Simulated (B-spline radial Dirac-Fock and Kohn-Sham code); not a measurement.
# Ionisation of each subshell: Pu³³⁺

System: Pu³³⁺, [Kr] 4d10 4f14 5s1; nuclear rms radius 5.8948 fm (A = 244).

These are calculated numbers from an atomic code on a B-spline grid; the model is relaxed Dirac-Fock hole states (ΔSCF) with Breit and QED corrections and a finite nucleus. Correlation energy is missing from these numbers. Energies are counted from the vacuum level. Not every subshell is listed.

All terms are in eV, carry their sign (relaxation lowers the binding energy) and add up to the binding energy; ⟨r⟩ is the mean radius of the orbital in the initial state.

| subshell | −ε (Koopmans) | relaxation | Breit | self-energy | vacuum polarisation | binding energy | ⟨r⟩ (bohr) |
| --- | --- | --- | --- | --- | --- | --- | --- |
| 1s | 123723.5 | -88.96 | -516.74 | -372.86 | 96.00 | 122841.0 | 0.013 |
| 2s | 24310.4 | -47.22 | -65.15 | -61.95 | 15.42 | 24151.5 | 0.055 |
| 2p1/2 | 23473.7 | -52.65 | -107.72 | -6.14 | 1.96 | 23309.1 | 0.044 |
| 2p3/2 | 19203.6 | -46.39 | -56.70 | -5.79 | -0.44 | 19094.3 | 0.055 |
| 3s | 6993.8 | -21.48 | -13.48 | -14.65 | 3.64 | 6947.8 | 0.142 |
| 3p1/2 | 6613.7 | -22.56 | -22.42 | -1.88 | 0.52 | 6567.4 | 0.133 |
| 3p3/2 | 5610.9 | -19.32 | -11.20 | -1.60 | -0.13 | 5578.7 | 0.152 |
| 3d3/2 | 5017.4 | -22.76 | -10.13 | 0.84 | -0.15 | 4985.2 | 0.131 |
| 3d5/2 | 4817.5 | -21.69 | -6.87 | 0.34 | -0.14 | 4789.1 | 0.137 |
| 4p1/2 | 2369.2 | -4.96 | -5.84 | -0.48 | 0.14 | 2358.1 | 0.304 |
| 4p3/2 | 2095.9 | -3.75 | -2.73 | -0.41 | -0.04 | 2089.0 | 0.338 |
| 4d3/2 | 1819.3 | -4.10 | -2.20 | 0.22 | -0.04 | 1813.2 | 0.332 |
| 4d5/2 | 1768.2 | -3.73 | -1.38 | 0.09 | -0.04 | 1763.2 | 0.342 |
| 4f5/2 | 1406.1 | -4.54 | -0.62 | 0.20 | -0.03 | 1401.2 | 0.323 |
| 4f7/2 | 1392.5 | -4.33 | -0.24 | 0.14 | -0.03 | 1388.0 | 0.328 |
| 5s | 1208.7 | -0.45 | -1.22 | -1.31 | 0.33 | 1206.0 | 0.587 |

For the deepest level, K (1s), the Breit terms make up -0.421 % of the binding energy, QED -0.225 % and orbital relaxation -0.072 %.

Spin-orbit splittings: 2p 4214.8 eV, 3p 988.7 eV, 3d 196.1 eV, 4p 269.1 eV, 4d 49.99 eV, 4f 13.13 eV.

Going to the tabulated ground configuration of the next ion removes an electron from O1 (5s), computed at 1206.0 eV. NIST lists 1220 ± 60 eV as the ionisation energy of this species (theoretical), +14.00 eV from the computed value, within the stated uncertainty.
